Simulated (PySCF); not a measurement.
## Worked example: oscillator strength and radiative lifetime

C₄H₁₁NSi, SMILES C[SiH2]N=C(C)C.

Geometry optimised at B3LYP-D3(BJ)/def2-SVP. The geometry has at least one imaginary mode, so it is a saddle point at that level. The structure was generated by enumeration, and PubChem lists no compound with its InChIKey, so it may never have been made. One conformer was computed; it need not be the lowest.

PySCF with TDA-LC-ωPBE/def2-SVPD puts the first singlet state with f over 0.02 at 7.74 eV (vertical), with the transition dipole (-1.681, 0.707, 0.043) in atomic units.

Q: Find the oscillator strength, the wavelength and the radiative lifetime that this transition would have in vacuum if emission retraced absorption.

A: 
|μ|² = 3.3275 au, so |μ| = 4.64 D. ΔE = 7.74/27.211 = 0.2844 hartree. f = (2/3) ΔE |μ|² = 0.631 (the program prints 0.631).
λ = 1239.84/7.74 = 160 nm; ν = 62427 cm⁻¹.
Einstein's coefficient A = 0.6670 ν² f s⁻¹ (ν in cm⁻¹) = 1.6e9 s⁻¹, so τ = 1/A = 0.61 ns. This state is S3; the lower singlets have f = 0.000, 0.020. The figure is the radiative limit of this one transition; relaxation, internal conversion, crossing to triplets and a medium change what is measured.
